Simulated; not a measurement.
Question: These are the eigenvalues of the occupied orbitals of an atom or ion with whole-number occupations (eV). Calculated with a radial shooting solver on a logarithmic mesh with Libxc functionals: Dirac Kohn-Sham, PBE, spin-unpolarised, spherical densities, point nucleus.

1s1/2: -124097.2
2s1/2: -24977.62
2p1/2: -24163.88
2p3/2: -19898.05
3s1/2: -7803.681
3p1/2: -7439.647
3p3/2: -6438.519
3d3/2: -5876.417
3d5/2: -5675.556
4s1/2: -3294.897
4p1/2: -3131.047
4p3/2: -2827.867
4d3/2: -2574.629
4d5/2: -2515.216
4f5/2: -2204.299
4f7/2: -2186.432

Which element is it, and in what charge state? The configuration may be excited. Open shells, if any, are shared by 2j + 1.

Answer: Z = 94, plutonium, charge +45: Pu45+ in [Kr] 4d10 4f3. The list shows which subshells hold electrons but not how many an open one holds; the 1s level, -4560.5 hartree, gives Z - s = 95.5 by -(Z - s)^2/2, which with screening and relativity narrows Z to a few neighbours, and the depths of the outer levels then fix element, charge and occupations together.

Timing: the calculation behind this took 0.17 s of wall time on one thread (processor not recorded).
